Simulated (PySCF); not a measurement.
Zr(C5H4CN)Cl3 (SMILES N#C[c-]12->[Zr+]345([Cl])([Cl])([Cl])<-[cH]([cH]->3[cH]->41)[cH]->52): shieldings with and without spin–orbit coupling

Cartesian coordinates in Å; atom numbers follow the order of the lines, from 1:
```xyz
15

Zr   -0.019    0.198   -1.441
C     0.422   -0.780    0.826
C     1.169   -1.989    0.916
N     1.776   -2.973    1.000
C    -0.995   -0.681    0.706
C    -1.320    0.688    0.646
C    -0.117    1.439    0.739
C     0.960    0.540    0.855
H    -1.684   -1.522    0.654
H    -2.321    1.102    0.530
H    -0.040    2.525    0.706
H     2.017    0.788    0.937
Cl    2.209    0.202   -2.170
Cl   -1.044    2.054   -2.440
Cl   -1.044   -1.668   -2.419
```

[PySCF integrals, density fitting: GIAO shieldings; PBE0/pcSseg-1 (x2c-TZVPall-2c with s functions decontracted on Zr), gas phase, finite nuclei, PBE0-D3(BJ)/def2-SVP geometry]

Equivalent atoms are averaged.

Isotropic shieldings, scalar-relativistic X2C:
| atoms | σ (ppm) |
| --- | --- |
| Zr1 | 1367 |
| N4 | -70.4 |
| C2 | 81.5 |
| C3 | 66.9 |
| C5/C8 | 58.1 |
| C6/C7 | 63.5 |
| H9/H12 | 24.28 |
| H10/H11 | 24.74 |

**Question.** Give the shieldings of the two-component calculation and the changes.

**Answer.** 
| atoms | place against the nearest atom past Zn | spin change | σ, full (ppm) |
| --- | --- | --- | --- |
| Zr1 | itself | +372 | 1740 |
| N4 | 3 bonds away | +0.7 | -69.7 |
| C2 | bonded | -0.1 | 81.3 |
| C3 | 2 bonds away | +0.2 | 67.2 |
| C5/C8 | bonded | +0.4 | 58.5 |
| C6/C7 | bonded | +0.2 | 63.8 |
| H9/H12 | 2 bonds away | -0.02 | 24.26 |
| H10/H11 | 2 bonds away | 0.00 | 24.73 |

Spin change: spin–orbit X2C less spin-free X2C; at a heavy nucleus it also holds the spin-dependent field terms, which shield all compounds of the element alike (a few ppm at F already). Among H and C the largest spin change is at C5/C8 (bonded): shielded by 0.4 ppm, so its chemical shift falls against a spin-free estimate.

**Question.** How much does spin–orbit coupling lower the total energy, and what happens to the HOMO–LUMO gap?

**Answer.** With screened-nuclear spin–orbit coupling the energy falls by 5.2 eV, nearly all of it in the cores of the heavy atoms; the gap stays at 5.58 eV.

Cost: of two timed runs behind this (inputs of 15 atoms), the shorter took 3 min of wall time and the longer 9.9 min, on one thread of Intel Xeon Platinum 8375C. The hosts were shared with other jobs, which can slow a run.
